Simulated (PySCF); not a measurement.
Several molecules and their computed UV-vis stick spectra, shuffled. Theory: PySCF 2.14.0, density-fitted response routines, TDDFT PBE0/def2-SVPD, vertical, gas phase, core orbitals frozen in the response. Geometries: PBE0-D3(BJ)/def2-SVP; one conformer of each isolated species. Triplets are in the Tamm–Dancoff approximation.

A. `C/N=C/C1=CC=CN=C1`
B. `C/N=C/C1=CC=CC=N1`
C. `FC(CC)(C(F)=C(F)F)F`

Lowest singlet levels (six at most, fewer where fewer were computed) with oscillator strengths:

1. 294 nm (f 0.001); 275 nm (f 0.000); 245 nm (f 0.003); 245 nm (f 0.302); 231 nm (f 0.120); 219 nm (f 0.000); T1 3.42 eV
2. 182 nm (f 0.005); 170 nm (f 0.056); 169 nm (f 0.342); 157 nm (f 0.000); 153 nm (f 0.000); 143 nm (f 0.000)
3. 290 nm (f 0.001); 278 nm (f 0.000); 248 nm (f 0.002); 248 nm (f 0.258); 229 nm (f 0.224); 216 nm (f 0.000); T1 3.40 eV

Question: Match each spectrum to its molecule.

Answer: 1 = B, 2 = C, 3 = A.
- A: S1 at 4.28 eV, HOMO-1→LUMO (82%), HOMO-2→LUMO (14%); Löwdin shares by element: HOMO carbon 46% or more, nitrogen 17% or more (atoms not listed hold the other 37%); LUMO carbon 42% or more, nitrogen 18% or more (atoms not listed hold the other 40%); HOMO -7.37 and LUMO -1.68 eV; point group Cs, 2 of its 6 listed states under f = 0.0005.
- B: S1 at 4.21 eV, HOMO-1→LUMO (96%); Löwdin shares by element: HOMO carbon 45% or more, nitrogen 15% or more (atoms not listed hold the other 40%); LUMO carbon 42% or more, nitrogen 20% or more (atoms not listed hold the other 38%); HOMO -7.30 and LUMO -1.60 eV; point group Cs, 2 of its 6 listed states under f = 0.0005.
- C: S1 at 6.80 eV, HOMO→LUMO+1 (59%), HOMO→LUMO+2 (33%); Löwdin shares by element: HOMO carbon 58% or more, fluorine 25% or more (atoms not listed hold the other 17%); LUMO carbon 56% or more, fluorine 17% or more (atoms not listed hold the other 27%); HOMO -7.88 and LUMO -0.34 eV.
A and B have S1 within 0.08 eV of each other; their strongest listed levels stand at 5.00 eV (f 0.258) and 5.06 eV (f 0.302).

Time and hardware: 3 timed runs behind this (TDDFT PBE0/def2-SVPD; inputs of 15 to 17 atoms) took 69 s to 7.5 min of wall time each, on one thread of Intel Xeon Platinum 8259CL (where recorded). Some hosts were shared with other jobs, which can slow a run.
